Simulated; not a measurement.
The nobelium ion No+ inside a hard spherical wall (all orbitals vanish at R), configuration held at [Rn] 5f14 7s1 and not refilled when levels cross. Calculated with a radial shooting solver on a logarithmic mesh with Libxc functionals: scalar-relativistic Kohn-Sham, LDA (Slater exchange, Perdew-Wang correlation), spin-polarised, spherical densities, point nucleus; open shells are filled with parallel spins first (spin-orbit coupling, left out, can overturn this in heavy ions). Eigenvalues in eV for spin up, with the zero of energy where the potential of the charges vanishes at infinity; a dash marks a level that is unbound or too diffuse for the functional's potential to be trusted. A positive occupied level is held by the wall or, in an anion where self-interaction has pushed it up, behind a barrier. The pressure on the wall is -dE/dV.

| R (bohr) | E (hartree) | kinetic (hartree) | e(6s) | e(6p) | e(5f) | e(7s) | e(6d, empty) | e(7p, empty) | pressure (GPa) |
|---|---|---|---|---|---|---|---|---|---|
| free | -36574.6172 | 45505.347 | -71.463 | -33.023 | -13.048 | -10.418 | -6.534 | -5.486 | 0 |
| 20 | -36574.6172 | 45505.347 | -71.463 | -33.023 | -13.048 | -10.418 | -6.534 | -5.486 | < 0.0001 |
| 10 | -36574.6171 | 45505.349 | -71.456 | -33.017 | -13.042 | -10.411 | -6.523 | -5.414 | 0.00300 |
| 7 | -36574.6114 | 45505.405 | -71.261 | -32.830 | -12.849 | -10.144 | -6.237 | -4.367 | 0.367 |
| 4 | -36574.3066 | 45507.105 | -68.250 | -30.070 | -9.715 | -1.940 | -0.954 | 11.899 | 68.3 |
| 3.5 | -36573.9283 | 45509.081 | -65.875 | -27.780 | -7.098 | 5.679 | 3.292 | 24.279 | 222 |
| 3 | -36572.9185 | 45514.139 | -61.060 | -22.707 | -1.612 | 21.975 | 11.981 | 48.329 | 850 |
| 2.5 | -36569.8437 | 45528.424 | -50.446 | -10.166 | 10.592 | 60.016 | 31.748 | 99.379 | 3950 |
| 2 | -36558.8795 | 45574.398 | -22.810 | 25.704 | 39.863 | 159.14 | 83.906 | 221.89 | 23700 |
| 1.5 | -36509.2660 | 45762.382 | 76.697 | 157.19 | 122.84 | 465.54 | 255.34 | 576.59 | 216000 |

Cost: 10 timed runs behind this took 0.43 to 0.56 s of wall time each (median 0.48 s), on one thread (processor not recorded).
